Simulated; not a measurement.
Species: the iridium ion Ir4+. Configuration: [Xe] 4f14 5d4 6s1 (not the ground configuration).

All-electron calculation, scalar-relativistic Kohn-Sham, PBEsol, spin-polarised, spherical densities, finite nucleus; open shells are filled with parallel spins first (spin-orbit coupling, left out, can overturn this in heavy ions); Fermi nuclear charge, rms radius 5.4032 fm. Program: a radial shooting solver on a logarithmic mesh with Libxc functionals.

Energy parts (eV):
part                       energy
total                  -484775.50
kinetic                 538686.71
electron-nucleus      -1199133.46
Hartree                 184906.94
exchange-correlation     -9235.69

Orbitals (lengths in bohr, moments of r in powers of bohr; r(90%) holds 90 % of the orbital's charge):
| orbital | occ. | eigenvalue (eV) | r(90%) |
|---|---|---|---|
| 1s up | 1 | -76124.96 | 0.0318 |
| 1s down | 1 | -76124.92 | 0.0318 |
| 2s up | 1 | -13361.30 | 0.114 |
| 2s down | 1 | -13360.96 | 0.114 |
| 2p up | 3 | -11619.54 | 0.108 |
| 2p down | 3 | -11619.27 | 0.108 |
| 3s up | 1 | -3164.562 | 0.279 |
| 3s down | 1 | -3164.415 | 0.279 |
| 3p up | 3 | -2655.022 | 0.286 |
| 3p down | 3 | -2654.863 | 0.286 |
| 3d up | 5 | -2092.941 | 0.269 |
| 3d down | 5 | -2092.694 | 0.269 |
| 4s up | 1 | -715.4322 | 0.607 |
| 4s down | 1 | -715.0952 | 0.607 |
| 4p up | 3 | -548.2158 | 0.654 |
| 4p down | 3 | -547.8873 | 0.654 |
| 4d up | 5 | -342.6169 | 0.715 |
| 4d down | 5 | -342.2264 | 0.715 |
| 5s up | 1 | -149.7591 | 1.39 |
| 5s down | 1 | -147.2407 | 1.38 |
| 4f up | 7 | -114.0270 | 0.868 |
| 4f down | 7 | -113.4190 | 0.861 |
| 5p up | 3 | -105.8979 | 1.61 |
| 5p down | 3 | -102.7222 | 1.59 |
| 5d up | 4 | -55.0163 | 2.16 |
| 5d down | 0 | -51.0391 | 2.16 |
| 6s up | 1 | -45.0970 | 3.11 |
| 6s down | 0 | -41.4335 | 3.16 |
| 6p up | 0 | -34.2351 | 3.68 |
| 6d up | 0 | -21.5511 | 4.98 |
| 7s up | 0 | -20.7421 | 5.85 |
| 5f up | 0 | -19.8890 | 4.35 |

The highest occupied level is 6s up at -45.097 eV. The configuration is held as typed, so some empty levels lie below it. Summed over all electrons, <r^2> = 35.46 bohr^2, which gives a Langevin (diamagnetic) susceptibility term of -28.1 x 10^-6 cm^3/mol. The density falls to 0.001 e/bohr^3 at r = 3.43 bohr.

Cost: the run behind this took 0.33 s (wall time) on one thread (processor not recorded).
